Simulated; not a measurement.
Computed with an electronic-structure code on PBE0-D4/def2-TZVP structures; ΔE is electronic, products minus reactants. CCSD(T)/CBS is the MP2 limit (def2-TZVPP, def2-QZVPP) plus CCSD(T) − MP2 in def2-TZVPP, frozen cores. DFT in def2-TZVPP. One conformer a species, not always the lowest.

Reaction (formal exchange of groups at the Si–C bond): `CC[SiH2]SC` + `C=CN([SiH3])C(C)(C)C` → `CS[SiH2][SiH3]` + `C=CN(CC)C(C)(C)C`

Question: Is it downhill or uphill in electronic energy at CCSD(T)/CBS, and by how much? (Best estimate.)

Answer: The calculation gave: Uphill: ΔE = +21.8 kcal/mol.

Question: What do these levels give: PBE0-D4, ωB97M-V, HF/def2-TZVPP, MP2/def2-TZVPP, CCSD(T)/def2-TZVPP, MP2/def2-QZVPP? (An estimate is asked.)

Answer: The calculation gave: PBE0-D4 18.5, ωB97M-V 22.7, HF/def2-TZVPP 23.9, MP2/def2-TZVPP 23.3, CCSD(T)/def2-TZVPP 21.2, MP2/def2-QZVPP 23.7 kcal/mol.

Largest T1 diagnostic among the species: 0.012.

From PBE to PBE0 (25 % exact exchange), in def2-TZVPP and without D4, ΔE moves by +1.5 kcal/mol.

Wall-clock times of runs on species here: CCSD(T)/def2-TZVPP single point (4 runs), 6.5 s to 2.2 min each. They ran on 2 to 4 threads of AMD EPYC 7R13 or Arm Neoverse V1 (where recorded), plus one NVIDIA H100 GPU for 3 of the runs. Some shared hosts and GPUs; development build.
